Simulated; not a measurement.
U8+, configuration [Hg] 6p4. Calculated with a radial shooting solver on a logarithmic mesh with Libxc functionals: scalar-relativistic Kohn-Sham, LDA (Slater exchange, VWN5 correlation), spin-polarised, spherical densities, finite nucleus; open shells are filled with parallel spins first (spin-orbit coupling, left out, can overturn this in heavy ions); Fermi nuclear charge, rms radius 5.8571 fm.

Normalised radial functions P(r) = r R(r), r in bohr:

```
   r/bohr * 5p down (the largest magnitude, 1.36, reaches the edge; | marks zero)
 0.001124                             *
 0.001499                             *
 0.001999                             *
 0.002666                             |*
 0.003556                             |*
 0.004743                             |*
 0.006377                             | *
 0.008505                             |  *
  0.01134                             |   *
  0.01513                             |     *
  0.02018                             |      *
  0.02691                             |       *
   0.0359                             |       *
  0.04788                             |   *
  0.06386                           * |
  0.08517                     *       |
   0.1136                  *          |
   0.1515                        *    |
   0.2021                             |       *
   0.2695                             |               *
   0.3595                             |       *
   0.4794                *            |
   0.6446  *                          |
   0.8597     *                       |
    1.147                 *           |
    1.529                          *  |
     2.04                            *|
    2.721                             *
    3.629                             *
     4.84                             *
```

5p down: eigenvalue -314.53 eV, 3 radial nodes at r = 0.0597, 0.171, 0.405 bohr, <r> = 0.745 bohr, 90 % of the charge inside 1.06 bohr.

Time and hardware: the run behind this needed 0.3 s of wall time on one thread (processor not recorded).
